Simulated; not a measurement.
The numbers below are computed, except where a source is named.
S IV, 13 electrons, occupied as [Ne] 3s2 3p1. Level of theory: scalar-relativistic Kohn-Sham, LDA (Slater exchange, VWN5 correlation), spin-polarised, spherical densities, point nucleus; open shells are filled with parallel spins first (a radial shooting solver on a logarithmic mesh with Libxc functionals).

Normalised radial functions P(r) = r R(r), r in bohr:

```
   r/bohr * 3s down (the largest magnitude, 0.901, reaches the edge; | marks zero)
  0.01056                             |  *
  0.01353                             |   *
   0.0172                             |    *
  0.02204                             |     *
  0.02801                             |     *
   0.0359                             |      *
  0.04563                             |      *
  0.05848                             |      *
  0.07434                             |     *
  0.09526                             |   *
   0.1211                             |*
   0.1552                          *  |
   0.1973                     *       |
   0.2528                 *           |
   0.3214               *             |
   0.4118                 *           |
   0.5236                        *    |
   0.6656                             |    *
   0.8529                             |               *
    1.084                             |                        *
    1.389                             |                          *
    1.766                             |                      *
    2.263                             |              *
    2.877                             |      *
    3.687                             | *
    4.687                             *
    6.007                             *
```

3s down: eigenvalue -51.471 eV, 2 radial nodes at r = 0.129, 0.596 bohr, <r> = 1.52 bohr, 90 % of the charge inside 2.26 bohr.

Time and hardware: the calculation behind this needed 0.17 s (wall time) on one thread of Intel Xeon Platinum 8259CL. The host was shared with other jobs.
